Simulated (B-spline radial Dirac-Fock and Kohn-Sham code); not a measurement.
Ds¹⁰²⁺: scattering cross sections and density moments

System: Ds¹⁰²⁺, configuration [He] 2s2 2p4 (predicted ground configuration).

Model: configuration-average Dirac-Fock orbitals. Program: an atomic code on a B-spline grid.

| Property | Result |
| --- | --- |
| Sum of ⟨r⟩ | 0.2626 bohr |
| Sum of ⟨r²⟩ | 0.01253 bohr² |
| Sum of ⟨1/r⟩ | 593.70 per bohr |
| Langevin diamagnetic susceptibility | -0.00992 × 10⁻⁶ cm³/mol |
| Lamb shielding (α²/3)Σ⟨1/r⟩ | 10540 ppm |

Coherent scattering is the Thomson cross section weighted by f₀², without anomalous dispersion; incoherent scattering is Klein-Nishina weighted by S. The Lamb formula is the non-relativistic shielding expression. Electron correlation is left out. A dash stands where the photon energy is too low for the impulse approximation behind that column.

```
hν (keV)  coherent (b)  incoherent (b)  incoherent per electron (b)
       5         42.50               –                            –
  8.0478         42.37               –                            –
      10         42.26               –                            –
      20         41.33               –                            –
      50         35.75               –                            –
     100         23.89               –                            –
     500         2.877           1.791                        0.224
    1000        0.8982           1.501                        0.188
```

Incoherent scattering overtakes coherent scattering between 500 and 1000 keV.

Values without a named source are computed, but for edge energies of neutral atoms, which are taken from tables.
